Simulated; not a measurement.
All-electron atom: Ni2+ in [Ar] 3d8. Method: non-relativistic Kohn-Sham, PBE, spin-polarised, spherical densities, point nucleus; open shells are filled with parallel spins first; computed with a radial shooting solver on a logarithmic mesh with Libxc functionals.

Unscreened Slater integrals over Kohn-Sham orbitals (hartree). They are taken over the spin-up orbitals. Empty in this configuration: 4s.

integral,value
"F0(3d,3d)",0.97620
"F2(3d,3d)",0.44601
"F4(3d,3d)",0.27639
"F0(3d,3p)",1.0557
"F2(3d,3p)",0.49462
"G1(3d,3p)",0.61173
"G3(3d,3p)",0.36996
"F0(3d,3s)",1.0744
"G2(3d,3s)",0.46183
"F0(3d,4s)",0.47887
"G2(3d,4s)",0.057877
"F0(3p,3p)",1.1565
"F2(3p,3p)",0.57754
"F0(3p,3s)",1.1782
"G1(3p,3s)",0.77961
"F0(3p,4s)",0.48912
"G1(3p,4s)",0.030859
"F0(3s,3s)",1.2018
"F0(3s,4s)",0.49081
"G0(3s,4s)",0.022303
"F0(4s,4s)",0.38148

Derived for the open shells (J is the average intra-shell exchange parameter used in DFT+U). 3d: Racah B = F2/49 - 5 F4/441 = 0.005969 hartree, C = 35 F4/441 = 0.02194 hartree, C/B = 3.68, F4/F2 = 0.620, J = (F2 + F4)/14 = 0.05160 hartree.

Timing: the calculation behind this needed 0.15 s on one thread (processor not recorded).
